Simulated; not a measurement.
Ta4+, configuration [Xe] 4f14 5d0.75 6d0.25 (fractional occupations, a model configuration).

Calculated with a radial shooting solver on a logarithmic mesh with Libxc functionals: Dirac Kohn-Sham, exchange-only LDA, spin-unpolarised, spherical densities, finite nucleus; open shells fill j = l - 1/2 first; Fermi nuclear charge, rms radius 5.3507 fm.

Energy parts (hartree):
| part | energy |
|---|---|
| total | -15603.7831 |
| kinetic | 17510.7269 |
| electron-nucleus | -38821.2232 |
| Hartree | 6005.9819 |
| exchange | -299.2686 |

Orbitals (lengths in bohr, moments of r in powers of bohr; <r^-3> diverges for s and p1/2; r(90%) holds 90 % of the orbital's charge):
orbital  occ.  eigenvalue (hartree)  <r^-3>  r(90%)  small-component weight
1s1/2       2             -2470.957       -  0.0340                7.55e-02
2s1/2       2             -425.6065       -   0.122                1.71e-02
2p1/2       2             -407.0432       -   0.108                1.71e-02
2p3/2       4             -360.4201   15560   0.118                1.55e-02
3s1/2       2             -98.66397       -   0.301                5.59e-03
3p1/2       2             -90.37393       -   0.292                5.55e-03
3p3/2       4             -80.33999    3498   0.313                5.08e-03
3d3/2       4             -66.25672   603.9   0.285                4.97e-03
3d5/2       6             -64.06903   516.0   0.291                4.84e-03
4s1/2       2             -21.32201       -   0.660                1.84e-03
4p1/2       2             -17.90205       -   0.677                1.75e-03
4p3/2       4             -15.58371   807.6   0.725                1.57e-03
4d3/2       4              -9.94487   121.6   0.776                1.38e-03
4d5/2       6              -9.51900   101.7   0.794                1.33e-03
4f5/2       6              -2.50195   17.85    1.05                9.16e-04
4f7/2       8              -2.42873   17.01    1.07                8.95e-04
5s1/2       2              -4.22001       -    1.57                4.07e-04
5p1/2       2              -3.21036       -    1.74                3.37e-04
5p3/2       4              -2.87051   117.1    1.88                2.93e-04
5d3/2    0.75              -1.53648   10.23    2.56                1.64e-04
5d5/2       0              -1.50133   8.503    2.61                1.57e-04
6d3/2    0.25              -0.69174   2.322    5.74                4.43e-05
6d5/2       0              -0.68364   1.981    5.81                4.36e-05

The highest occupied level is 6d3/2 at -18.823 eV. The configuration is held as typed, so some empty levels lie below it. The electron density at the nucleus is 1.307e+06 e/bohr^3. The density falls to 0.001 e/bohr^3 at r = 3.22 bohr.

Cost: the calculation behind this needed 0.19 s of wall time on one thread (processor not recorded).
